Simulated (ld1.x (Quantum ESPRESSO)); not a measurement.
Pseudopotential generation for berkelium (Bk): TM, PBE, scalar-relativistic.

```
Element                 : Bk (Z = 97)
Generator               : ld1.x (Quantum ESPRESSO) 7.5
Type                    : norm-conserving Troullier–Martins (Kleinman–Bylander form)
Functional              : PBE
Relativity              : scalar-relativistic
Frozen core             : [Xe] 4f14 5d10
Valence charge          : 19
Reference configuration : 5f9 6s2 6p6 6d0 7s1 7p0 (charge +1)
Partial waves           : 6s (bound): rc 2.25 bohr; 6p (bound): rc 2.55 bohr; 5f (bound): rc 1.25 bohr; 6d (bound, empty): rc 2.80 bohr
Local potential         : the d channel
Core correction         : Bessel-smoothed model core inside 0.70 bohr
```

Occupied shells without a wave of their own: 7s. They enter only through the test configuration that unscreens the potential, and ld1.x also counts them in the model core charge.

All-electron outer shells of the reference configuration (PBE, scalar-relativistic, ld1.x):

```
shell  level (eV)  outermost node (bohr)  outermost maximum (bohr)
   5p     -258.83                   0.37                      0.64
   5d     -127.88                   0.39                      0.71
   6s      -61.02                   0.70                      1.21
   6p      -30.29                   0.80                      1.47
   5f      -10.09                   0.39                      0.89
   7s       -9.25                   1.59                      3.16
   6d       -6.54                   0.96                      2.28
   7p       -5.11                   2.05                      4.43
```

Calculated quality:

| Property | Result |
| --- | --- |
| Cutoffs needed | 160 Ry and 180 Ry (the cutoffs (Ry, on a coarse ladder) from which the occupation-weighted sum of valence levels, in a spherical-Bessel basis at the reference potential, stays within 10 and 1 mRy of its value at 400 Ry) |
| Ghost test | no extra level below or beside the all-electron valence levels (s, p, f, d tested) (spherical-Bessel basis up to 400 Ry, 20 bohr box) |
| Configuration tests | 2 of 7 tests not solved or not reliable; not counted: 5f9 6s2 6p6 6d0 7s2 7p0 (solver errors, printed error -2982 eV); 5f9 6s2 6p6 6d0.5 7s1.5 7p0 (pseudo-atom not self-consistent, printed error -2981 eV) |

The potential misses its own reference levels by up to 1.3 eV, so it is not fit for use. ld1.x takes every shell without a wave as core, so the model core holds the 7s electrons as well and exchange and correlation see them twice. This cancels in the reference configuration, but the file is broken for other ones, and its errors say nothing about a proper core correction.

Generation and tests took about 4.7 s on one core of a shared server CPU.
